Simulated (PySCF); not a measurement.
# Ac⁸⁵⁺: ionisation energy

Ac⁸⁵⁺ [He] 2s2 (1S) → Ac⁸⁶⁺ [He] 2s1 (2S), as a difference of total energies. All numbers are calculated (PySCF 2.14, the spin-free X2C one-electron Hamiltonian (Gaussian nucleus), in an uncontracted even-tempered set (18 s from 75 bohr⁻², ratio 2.2; 8 p from 110 bohr⁻², ratio 2.4; 5 d from 340 bohr⁻², ratio 2.4; 5 f from 510 bohr⁻², ratio 2.4; 4 g from 770 bohr⁻², ratio 2.4)). Correlated levels: nothing frozen; virtual orbitals above 40 to 60 times the deepest correlated orbital energy dropped. The calculations carry no spin-orbit coupling.

| method | ionisation energy (eV) |
| --- | --- |
| UHF | 29908.2 |
| PBE | 29921.0 |
| r2SCAN | 29905.2 |
| M06-2X | 29924.3 |
| MN15 | 29956.8 |
| MP2 (all electrons) | 29912.1 |
| SCS-MP2 (all electrons) | 29912.9 |

Question: Estimate what LDA gives.

Answer: 29892.8 eV, closest to r2SCAN among the rows shown.

Question: Estimate what PBE0 gives.

Answer: 29918.1 eV, closest to PBE among the rows shown.

For this ion Breit and QED terms and the two-electron picture change, all absent here, outweigh the differences among the correlated methods.

For comparison: 29850 ± 220 eV (theoretical estimate listed by NIST; NIST Atomic Spectra Database, ionization energies).
